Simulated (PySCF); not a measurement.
## AcOCl: from structure and modes to constants

Method: B3LYP in PySCF with Ac Stuttgart RSC 1997 with ECP60, O def2-SVP, Cl def2-SVP; scalar-relativistic core potentials, no spin–orbit coupling; density-fitted integrals.

The singlet minimum has Cs symmetry. Masses (u): Ac 227.02775, O 15.99492, Cl 34.96885.

```xyz
3
charge 0 multiplicity 1, angstrom
Ac   -0.1948    0.0000   -0.2493
O    -1.8558    0.0000    0.8034
Cl    2.1112    0.0000    1.2469
```

Harmonic wavenumbers (cm⁻¹): 112.7 (a', ×1), 282.5 (a', ×1), 759.4 (a', ×1).

Problem. Find the principal moments of inertia and the rotational constants. What kind of rotor is it?

Solution. About the centre of mass I = 43.206, 255.15, 298.36 u Å². With B = 16.8576/I this gives 0.3902, 0.06607, 0.0565 cm⁻¹. The molecule is an asymmetric top with κ = -0.94.

Problem. Find the vibrational entropy and heat capacity at 298.15 K.

Solution. With u = 1.43878 ω/T, each mode gives S = R[u/(eᵘ−1) − ln(1−e⁻ᵘ)] and C = R u² eᵘ/(eᵘ−1)².
| ω (cm⁻¹) | u | S (J/(mol K)) | C (J/(mol K)) |
| --- | --- | --- | --- |
| 112.7 | 0.544 | 13.48 | 8.11 |
| 282.5 | 1.363 | 6.35 | 7.14 |
| 759.4 | 3.665 | 1.02 | 3.01 |
The sums over all modes are S = 20.9 and C = 18.3 J/(mol K); the softest mode gives 65 % of the entropy.

Problem. Give the standard entropy (298.15 K, 1 bar) by its translational, rotational, vibrational and spin parts, and Cp.

Solution. Sackur–Tetrode with M = 277.99 u gives 179.0; rotation with symmetry number 1 gives 110.9; vibration 20.9; spin R ln 1 = 0.0. The total is 310.8 J/(mol K), and Cp = 4 R + 18.3 = 51.5 J/(mol K).

Other isomers or separated fragments may lie lower. With an element this heavy the missing spin–orbit coupling can shift these numbers.

Time and hardware: the PySCF run behind this (3 atoms in its input) needed 96 s of wall time on 2 threads of Arm Neoverse V2. The host was shared with other jobs.
